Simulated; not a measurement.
Reactions of BH$_{6}$NSi$_{2}$, SMILES `[SiH3][SiH]1BN1`.

Computed with an electronic-structure code on PBE0-D4/def2-TZVP structures; ΔE is electronic, products minus reactants. CCSD(T)/CBS is the MP2 limit (def2-TZVPP, def2-QZVPP) plus CCSD(T) − MP2 in def2-TZVPP, frozen cores. This one scheme is used for every species, atoms too. Functionals use def2-TZVPP. B3LYP here is the variant with VWN-RPA as its local correlation; programs differ in this. No spin–orbit coupling; open shells (•) take unrestricted orbitals. Spin–orbit coupling would lower the free atoms: a little for B, Si. Elements past krypton have def2 core potentials. For In, Sn outer-core shells are correlated without core-valence functions, so the limit isn't a true one: a few kJ/mol of doubt a bond, and 10 to 20 or more in all where bonds break to atoms. Each species was taken in one conformer, which may not be the lowest.

| reaction | B2PLYP (kJ/mol) | PBE-D4 (kJ/mol) | HF/CBS(def2) (kJ/mol) | B3LYP-D4 (kJ/mol) | CCSD(T)/CBS(def2) (kJ/mol) |
| --- | --- | --- | --- | --- | --- |
| `[SiH3][SiH]1BN1` + NH₃ → `N[SiH]1BN1` + SiH₄ | -62 | -39 | -79 | -57 | -58 |
| `[SiH3][SiH]1BN1` + `NC(N)(F)F` → `NC(F)(F)N[SiH3]` + `B1N[SiH2]1` | -41 | -21 | -54 | -39 | -40 |
| `[SiH3][SiH]1BN1` + ethanol → `CCO[SiH3]` + `B1N[SiH2]1` | -89 | -59 | -110 | -84 | -84 |
| `[SiH3][SiH]1BN1` + `[CH3][In]([OH])[F]` → `[CH3][In]([F])[O][SiH3]` + `B1N[SiH2]1` | -105 | -71 | -137 | -99 | -103 |
| `[SiH3][SiH]1BN1` + H₂ → `B1N[SiH2]1` + SiH₄ | -23 | -1 | -49 | -16 | -16 |
| `[SiH3][SiH]1BN1` + `[OH][SnH2][Cl]` → `[SiH3][O][SnH2][Cl]` + `B1N[SiH2]1` | -101 | -69 | -129 | -97 | -100 |
| `[SiH3][SiH]1BN1` + `CB1CN1` → `CB1CN1[SiH3]` + `B1N[SiH2]1` | -71 | -46 | -91 | -68 | -69 |
| `[SiH3][SiH]1BN1` + `S[SiH]1CO1` → `[SiH3]S[SiH]1CO1` + `B1N[SiH2]1` | -56 | -45 | -64 | -54 | -58 |
| `[SiH3][SiH]1BN1` → B• + 6 H• + N• + 2 Si• | 3198 | 3269 | 2368 | 3248 | 3227 |
| `[SiH3][SiH]1BN1` + H₂S → `S[SiH]1BN1` + SiH₄ | -65 | -54 | -72 | -62 | -63 |

Largest T1 diagnostic: 0.016, for `[CH3][In]([OH])[F]`.

Wall-clock times of runs on species here (2 to 13 atoms): PBE-D4/def2-TZVPP single point (20 runs), 0.1 to 9.1 s each on 2 to 4 threads; B3LYP-D4/def2-TZVPP single point (20 runs), 0.1 to 17 s each on 2 to 4 threads; PBE0-D4/def2-TZVP relaxation (20 runs), 0.15 s to 1.8 min each on 2 to 4 threads, plus one NVIDIA H100 GPU for one of the runs; PBE0-D4/def2-TZVP vibrational analysis (17 runs), 0.15 s to 3.2 min each on 2 to 4 threads, plus one NVIDIA H100 GPU for one of the runs. They ran on various AMD EPYC, Arm Neoverse and Intel Xeon processors (where recorded). Some hosts and some GPUs were shared, so the times are rough. The program was a development build.
